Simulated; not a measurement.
Species: the rhenium ion Re16+. Configuration: [Kr] 4d10 4f10 5s2 6s1 (not the ground configuration).

Calculated with a radial shooting solver on a logarithmic mesh with Libxc functionals: scalar-relativistic Kohn-Sham, exchange-only LDA, spin-polarised, spherical densities, point nucleus; open shells are filled with parallel spins first (spin-orbit coupling, left out, can overturn this in heavy ions).

Energy parts (eV):
part                   energy
total              -451116.54
kinetic             498964.65
electron-nucleus  -1094579.87
Hartree             152635.80
exchange             -8137.12

Orbitals (lengths in bohr, moments of r in powers of bohr):
[
 {"orbital": "1s up", "occ.": "1", "eigenvalue (eV)": "-71997.23", "<r^4>": "5.464e-07"},
 {"orbital": "1s down", "occ.": "1", "eigenvalue (eV)": "-71997.14", "<r^4>": "5.464e-07"},
 {"orbital": "2s up", "occ.": "1", "eigenvalue (eV)": "-12805.83", "<r^4>": "0.00008180"},
 {"orbital": "2s down", "occ.": "1", "eigenvalue (eV)": "-12805.60", "<r^4>": "0.00008178"},
 {"orbital": "2p up", "occ.": "3", "eigenvalue (eV)": "-11228.62", "<r^4>": "0.00006460"},
 {"orbital": "2p down", "occ.": "3", "eigenvalue (eV)": "-11228.43", "<r^4>": "0.00006459"},
 {"orbital": "3s up", "occ.": "1", "eigenvalue (eV)": "-3264.733", "<r^4>": "0.002995"},
 {"orbital": "3s down", "occ.": "1", "eigenvalue (eV)": "-3261.354", "<r^4>": "0.002988"},
 {"orbital": "3p up", "occ.": "3", "eigenvalue (eV)": "-2799.685", "<r^4>": "0.003230"},
 {"orbital": "3p down", "occ.": "3", "eigenvalue (eV)": "-2796.291", "<r^4>": "0.003221"},
 {"orbital": "3d up", "occ.": "5", "eigenvalue (eV)": "-2271.652", "<r^4>": "0.002489"},
 {"orbital": "3d down", "occ.": "5", "eigenvalue (eV)": "-2268.994", "<r^4>": "0.002479"},
 {"orbital": "4s up", "occ.": "1", "eigenvalue (eV)": "-976.4763", "<r^4>": "0.06543"},
 {"orbital": "4s down", "occ.": "1", "eigenvalue (eV)": "-970.7441", "<r^4>": "0.06562"},
 {"orbital": "4p up", "occ.": "3", "eigenvalue (eV)": "-821.2437", "<r^4>": "0.08443"},
 {"orbital": "4p down", "occ.": "3", "eigenvalue (eV)": "-815.6962", "<r^4>": "0.08478"},
 {"orbital": "4d up", "occ.": "5", "eigenvalue (eV)": "-626.8725", "<r^4>": "0.1110"},
 {"orbital": "4d down", "occ.": "5", "eigenvalue (eV)": "-621.4562", "<r^4>": "0.1119"},
 {"orbital": "4f up", "occ.": "7", "eigenvalue (eV)": "-409.6329", "<r^4>": "0.1598"},
 {"orbital": "4f down", "occ.": "3", "eigenvalue (eV)": "-404.0589", "<r^4>": "0.1630"},
 {"orbital": "5s up", "occ.": "1", "eigenvalue (eV)": "-400.6583", "<r^4>": "1.070"},
 {"orbital": "5s down", "occ.": "1", "eigenvalue (eV)": "-397.3691", "<r^4>": "1.070"},
 {"orbital": "5p up", "occ.": "0", "eigenvalue (eV)": "-348.9112", "<r^4>": "1.481"},
 {"orbital": "5p down", "occ.": "0", "eigenvalue (eV)": "-345.7016", "<r^4>": "1.471"},
 {"orbital": "5d up", "occ.": "0", "eigenvalue (eV)": "-281.7371", "<r^4>": "2.354"},
 {"orbital": "5d down", "occ.": "0", "eigenvalue (eV)": "-278.3493", "<r^4>": "2.312"},
 {"orbital": "6s up", "occ.": "1", "eigenvalue (eV)": "-221.5838", "<r^4>": "9.408"},
 {"orbital": "6s down", "occ.": "0", "eigenvalue (eV)": "-216.2904", "<r^4>": "9.437"}
]

The highest occupied level is 6s up at -221.58 eV. The configuration is held as typed, so some empty levels lie below it. The density falls to 0.001 e/bohr^3 at r = 2.54 bohr. Summed over all electrons, <r^2> = 12.75 bohr^2, which gives a Langevin (diamagnetic) susceptibility term of -10.1 x 10^-6 cm^3/mol.

Run time: the calculation behind this took 0.35 s (wall time) on one thread of Arm Neoverse N1. The host was shared with other jobs.
